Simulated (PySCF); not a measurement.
Static polarisabilities and like-pair C6 coefficients by linear response at CAM-B3LYP/def2-SVPD (PySCF, frozen core in the response, non-relativistic, gas phase), PBE0-D3(BJ)/def2-SVP geometries, one conformer each; atomic units unless stated. Spin–orbit coupling is left out although an atom past zinc is present.

```
label                                 species     α    C6
    P  `[BH3-][NH2+][BH2-][NH2+][BH2-][NH3+]`  80.0  2661
    Q                             `Oc1ccccn1`  67.5  1784
    R                       `[O-][n+]1ccccc1`  72.2  1893
    S                             `Oc1cccnc1`  67.3  1780
    T                    `[GaH3-][n+]1ccccc1`  97.4  3278
```

Question: Estimate the unlike-pair coefficients by the rule C6(AB) = 2·C6(AA)·C6(BB) / [C6(AA)·αB/αA + C6(BB)·αA/αB], and compare with the geometric mean, for PR, PT, QR, QS, QT, RS, RT and ST.

Answer: 
| pair | combination rule | geometric mean | ratio |
| --- | --- | --- | --- |
| PR | 2239 | 2245 | 0.998 |
| PT | 2941 | 2954 | 0.996 |
| QR | 1837 | 1838 | 0.999 |
| QS | 1782 | 1782 | 1.000 |
| QT | 2414 | 2418 | 0.998 |
| RS | 1834 | 1836 | 0.999 |
| RT | 2491 | 2491 | 1.000 |
| ST | 2410 | 2415 | 0.998 |

The rule is exact for one-pole polarisabilities and never exceeds the geometric mean; the two meet where both partners have the same effective excitation energy. These unlike-pair values are estimates, not computed integrals.

Timing: 5 timed runs behind this (TDDFT CAM-B3LYP/def2-SVPD; inputs of 12 to 20 atoms) took 32 s to 6.7 min of wall time each (median 66 s), on one thread of Arm Neoverse V1 (where recorded). Some hosts were shared with other jobs.
